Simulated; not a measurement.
A set of 12 reactions (ligand exchange), with CCSD(T)/CBS values in kJ/mol:

```
                                                       reaction      ΔE
          `BC([SiH3])BCl` + `BC(O)O` → `BC(O)OBCl` + `BC[SiH3]`   -88.8
      `[CH3][Sn][NH2]` + `O[SiH3]` → `[NH2][Sn][O][SiH3]` + CH₄  -122.8
      `[NH2][AlH][SiH2]O` + `BO` → `B[O][AlH][NH2]` + `O[SiH3]`  -146.6
                        `BC[SiH2]BO` + H–F → `BC[SiH2]F` + `BO`  -155.0
                         `C[N](C)[K]` + HBr → `[K][Br]` + `CNC`  -260.6
   `N[SiH](N)O` + `N[SiH](N)F` → `N[Si@H](O)N[Si@@H](N)F` + NH₃   -15.8
`N#C[Si](Cl)(Cl)Cl` + `CC(C)N` → `CC(C)N[Si](Cl)(Cl)Cl` + `C#N`   -55.4
                `N[Si](O)(O)F` + `C=N` → `C=N[Si](N)(O)F` + H₂O    65.3
         `[F][Al]([SH])[Br]` + NH₃ → `[NH2][Al]([F])[Br]` + H₂S    18.5
                    `[F][Zn][Br]` + CH₃OH → `C[O][Zn][F]` + HBr   122.5
           `FC[SiH]([SiH3])S` + HCl → `FC[SiH]([SiH3])Cl` + H₂S   -38.9
        `O[SiH2]O[SiH2][SiH3]` + H–F → `O[SiH2]O[SiH2]F` + SiH₄  -159.1
```

Computed with an electronic-structure code on PBE0-D4/def2-TZVP structures; ΔE is electronic, products minus reactants. CCSD(T)/CBS is the MP2 limit (def2-TZVPP, def2-QZVPP) plus CCSD(T) − MP2 in def2-TZVPP, frozen cores. This one scheme is used for every species. Functionals use def2-TZVPP. B3LYP here is the variant with VWN-RPA as its local correlation; programs differ in this. Elements past krypton have def2 core potentials. For Br, K, Sn outer-core shells are correlated without core-valence functions, which leaves a few kJ/mol of doubt a bond. Scalar relativity is left out up to krypton. Each species was taken in one conformer, which may not be the lowest. Close contacts that the SMILES don't draw, and that count in the energies: O···B 1.66 Å in `BC(O)O`; O···B 1.70 Å in `BC(O)OBCl`.

Task: Give the mean, mean absolute and largest difference (level minus CCSD(T)/CBS, kJ/mol) for: PBE-D4, B3LYP-D4, ωB97M-V, PBE0, B3LYP, HF/def2-TZVPP, MP2/def2-TZVPP, SCS-MP2/def2-TZVPP, CCSD(T)/def2-TZVPP, HF/def2-QZVPP, MP2/def2-QZVPP, SCS-MP2/def2-QZVPP, HF/CBS(def2), MP2/CBS(def2). (Best estimate.)

Result: the program gave:
| level | mean | mean absolute | largest |
| --- | --- | --- | --- |
| PBE-D4 | 8.5 | 12.0 | 28.1 |
| B3LYP-D4 | -3.1 | 3.1 | -7.5 |
| ωB97M-V | -2.4 | 3.0 | -8.0 |
| PBE0 | 5.4 | 6.8 | 17.1 |
| B3LYP | -3.2 | 7.4 | -13.3 |
| HF/def2-TZVPP | -13.9 | 22.7 | -56.7 |
| MP2/def2-TZVPP | -2.6 | 3.5 | -10.3 |
| SCS-MP2/def2-TZVPP | -4.9 | 6.5 | -14.3 |
| CCSD(T)/def2-TZVPP | -0.7 | 2.6 | -9.5 |
| HF/def2-QZVPP | -14.6 | 23.3 | -53.2 |
| MP2/def2-QZVPP | -2.4 | 3.1 | -10.8 |
| SCS-MP2/def2-QZVPP | -4.8 | 6.0 | -14.9 |
| HF/CBS(def2) | -14.7 | 23.4 | -52.7 |
| MP2/CBS(def2) | -1.9 | 2.8 | -10.3 |

The largest T1 diagnostic in the set is 0.017, for `C[O][Zn][F]` (customary mark 0.02).

CCSD(T)/CBS is a level of theory with its own doubt, and the functionals carry their triple-zeta basis error, so these figures describe this set and don't rank the functionals.

Wall times of runs on species here (2 to 16 atoms): PBE-D4/def2-TZVPP single point (42 runs), 0.2 to 9.5 s each on 2 to 4 threads, plus one NVIDIA H100 GPU for 2 of the runs; B3LYP-D4/def2-TZVPP single point (42 runs), 0.25 to 36 s each on 2 to 4 threads, plus one NVIDIA H100 GPU for 2 of the runs; wB97M-V/def2-TZVPP single point (42 runs), 0.55 to 44 s each on 2 to 4 threads, plus one NVIDIA H100 GPU for 2 of the runs; CCSD(T)/def2-QZVPP single point (14 runs), 0.75 s to 2.1 min each on 2 threads, plus one NVIDIA H100 GPU for one of the runs; PBE0-D4/def2-TZVP relaxation (42 runs), 0.6 s to 6.3 min each on 2 to 4 threads, plus one NVIDIA H100 GPU for 2 of the runs; PBE0-D4/def2-TZVP vibrational analysis (34 runs), 0.8 s to 3.3 min each on 2 to 4 threads, plus one NVIDIA H100 GPU for one of the runs. They ran on various AMD EPYC, Arm Neoverse and Intel Xeon processors (where recorded). Some hosts and some GPUs were shared, and the program was a development build.
